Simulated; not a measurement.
Reactions of `C[SiH2]CB(F)F`.

Isolated molecules relaxed with PBE0-D4/def2-TZVP; ΔE leaves out vibrations. CBS: MP2 limit from def2 TZ/QZ plus the TZ coupled-cluster correction, frozen cores. This one scheme is used for every species. Functionals use def2-TZVPP. Elements past krypton have def2 core potentials. For Sb, Sn outer-core shells are correlated without core-valence functions, which leaves a few kJ/mol of doubt a bond. One conformer a species, not always the lowest.

```
                                                                reaction  CCSD(T)/CBS(def2) (kJ/mol)
                           `C[SiH2]CB(F)F` + H–F → `C[SiH2]F` + `CB(F)F`                           ?
             `C[SiH2]CB(F)F` + `BS[SiH3]` → `BS[SiH2]C` + `FB(F)C[SiH3]`                          -2
                         `C[SiH2]CB(F)F` + `BF` → `FBB(F)F` + `C[SiH2]C`                           ?
       `C[SiH2]CB(F)F` + `[CH3][SbH2]` → `FB(F)[CH2][SbH2]` + `C[SiH2]C`                          -5
                     `C[SiH2]CB(F)F` + SiH₄ → `FB(F)C[SiH3]` + `C[SiH3]`                           5
       `C[SiH2]CB(F)F` + fluoromethane → boron trifluoride + `CC[SiH2]C`                           ?
                 `C[SiH2]CB(F)F` + `C=CC#N` → `C[SiH2]C#N` + `C=CCB(F)F`                          -1
`C[SiH2]CB(F)F` + `[NH2][SnH2][OH]` → `C[O][SnH2][NH2]` + `FB(F)C[SiH3]`                          98
        `C[SiH2]CB(F)F` + `[F][Sn][SH]` → `C[S][Sn][F]` + `FB(F)C[SiH3]`                          57
                           `C[SiH2]CB(F)F` + NH₃ → `C[SiH2]N` + `CB(F)F`                         -37
```

**Question.** Fill in the missing values. (Estimate.)

**Answer.** Computed: `C[SiH2]CB(F)F` + H–F → `C[SiH2]F` + `CB(F)F`: -127.5 kJ/mol; `C[SiH2]CB(F)F` + `BF` → `FBB(F)F` + `C[SiH2]C`: +56.3 kJ/mol; `C[SiH2]CB(F)F` + fluoromethane → boron trifluoride + `CC[SiH2]C`: -157.8 kJ/mol.

Largest T1 diagnostic: 0.016, for `[F][Sn][SH]`.

Wall times of runs on species here (2 to 14 atoms): PBE0-D4/def2-TZVPP single point (26 runs), 0.15 to 3.9 s each on 2 to 4 threads, plus one NVIDIA H100 GPU for one of the runs; PBE0-D4/def2-TZVP vibrational analysis (24 runs), 1.2 s to 2.4 min each on 2 to 4 threads. They ran on various AMD EPYC, Arm Neoverse and Intel Xeon processors (where recorded). Some hosts and some GPUs were shared, so the times are rough. The program was a development build.
